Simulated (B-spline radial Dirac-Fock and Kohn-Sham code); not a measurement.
Elastic scattering of 51.7 eV electrons by atomic tennessine

Level of theory: relativistic (Dirac) partial waves in the static field of the Dirac-Fock atom with Furness-McCarthy exchange, without polarisation or absorption potentials; a radial atomic solver. Below a few hundred eV the neglected polarisation potential matters, most of all at small angles.

Input file task.json (cfg lists n, l and occupation; rrms is the nuclear radius in fm):

```json
{"items": [{
  "Z": 117,
  "q": 0,
  "cfg": [[1, 0, 2], [2, 0, 2], [2, 1, 6], [3, 0, 2], [3, 1, 6], [3, 2, 10], [4, 0, 2], [4, 1, 6], [4, 2, 10], [4, 3, 14], [5, 0, 2], [5, 1, 6], [5, 2, 10], [5, 3, 14], [6, 0, 2], [6, 1, 6], [6, 2, 10], [7, 0, 2], [7, 1, 5]],
  "A": 294,
  "rrms": 6.1289,
  "do": "elastic",
  "energies": [[51.7, 0]],
  "theta": [5, 10, 15, 20, 25, 30, 35, 40, 45, 50, 55, 60, 65, 70, 75, 80, 85, 90, 95, 100, 105, 110, 115, 120, 125, 130, 135, 140, 145, 150, 155, 160, 165, 170, 175]
}]}
```

Launch: `python xray2_run.py task.json out`

| θ (°) | dσ/dΩ (a₀²/sr) | Sherman function |
| --- | --- | --- |
| 5 | 56.8 | -0.010 |
| 10 | 43.7 | -0.024 |
| 15 | 28.5 | -0.045 |
| 20 | 16.1 | -0.077 |
| 25 | 8.45 | -0.114 |
| 30 | 4.97 | -0.102 |
| 35 | 4.16 | 0.012 |
| 40 | 4.55 | 0.137 |
| 45 | 5.13 | 0.220 |
| 50 | 5.32 | 0.282 |
| 55 | 4.98 | 0.340 |
| 60 | 4.22 | 0.401 |
| 65 | 3.28 | 0.457 |
| 70 | 2.43 | 0.475 |
| 75 | 1.86 | 0.383 |
| 80 | 1.61 | 0.147 |
| 85 | 1.62 | -0.130 |
| 90 | 1.76 | -0.326 |
| 95 | 1.91 | -0.433 |
| 100 | 1.98 | -0.481 |
| 105 | 1.95 | -0.491 |
| 110 | 1.85 | -0.470 |
| 115 | 1.72 | -0.418 |
| 120 | 1.60 | -0.343 |
| 125 | 1.47 | -0.256 |
| 130 | 1.32 | -0.171 |
| 135 | 1.16 | -0.094 |
| 140 | 0.998 | -0.026 |
| 145 | 0.909 | 0.030 |
| 150 | 0.963 | 0.059 |
| 155 | 1.21 | 0.056 |
| 160 | 1.66 | 0.041 |
| 165 | 2.22 | 0.026 |
| 170 | 2.79 | 0.015 |
| 175 | 3.20 | 0.007 |

The total elastic cross section is 45.1 a₀², the first transport cross section 24.0 a₀² and the second, weighted with (3/2) sin²θ, 30.7 a₀². The mean deflection is ⟨1 − cos θ⟩ = 0.532, and 22 % of the collisions scatter beyond 90°.

On this grid of angles the cross section has minima near 35°, 80°, 145°, from interference among the few low partial waves with large phase shifts.

Values without a named source are computed, but for edge energies of neutral atoms, which are taken from tables.
